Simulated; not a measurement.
Results of a calculation; reference values are marked as such.
Exchange energies: the exact (Fock) value of the Kohn-Sham orbitals and density-functional approximations, as 100 (|E| - |E exact|)/|E exact|, negative where the magnitude is too small. Species: Cu+ [Ar] 3d10; Rb [Kr] 5s1; Br2+ [Ar] 3d10 4s2 4p3; Rn [Rn]; Si4+ [Ne]. Level of theory: non-relativistic Kohn-Sham, PBE, spin-polarised, spherical densities, point nucleus (a radial shooting solver on a logarithmic mesh with Libxc functionals). Every spin shell is full or empty, so the densities are truly spherical. Functionals are evaluated on that one density, not self-consistently.

functional            Cu+        Rb      Br2+        Rn      Si4+
exact (hartree)  -65.4632  -97.8067  -88.9945  -387.363  -19.1713
LDA                 -5.71     -5.47     -5.57     -3.72     -8.59
PBE                 -0.03     -0.41     -0.37     -0.38     -0.71
PBEsol              -2.35     -2.50     -2.51     -1.79     -3.78
RPBE                +0.29     -0.17     -0.10     -0.27     -0.04
PW91                +0.41     +0.02     +0.06     0.00     -0.30
PW86                +0.58     +0.02     +0.10     -0.45     +0.40
OPTX                +1.05     +0.90     +0.91     +1.93     -0.03
WC                  -0.69     -0.96     -0.94     -0.64     -1.83
EV93                +0.64     -0.05     +0.08     -0.58     +1.43
TPSS                +0.39     -0.12     -0.05     -0.48     +0.22
revTPSS             -0.36     -0.82     -0.76     -0.93     -0.40
TASK                -2.45     -2.42     -2.42     -1.79     -2.46
MVS                 +0.26     +0.04     +0.07     +0.04     -0.15

Timing: 5 timed runs behind this took 0.07 to 0.22 s of wall time each (median 0.14 s), on one thread (processor not recorded).
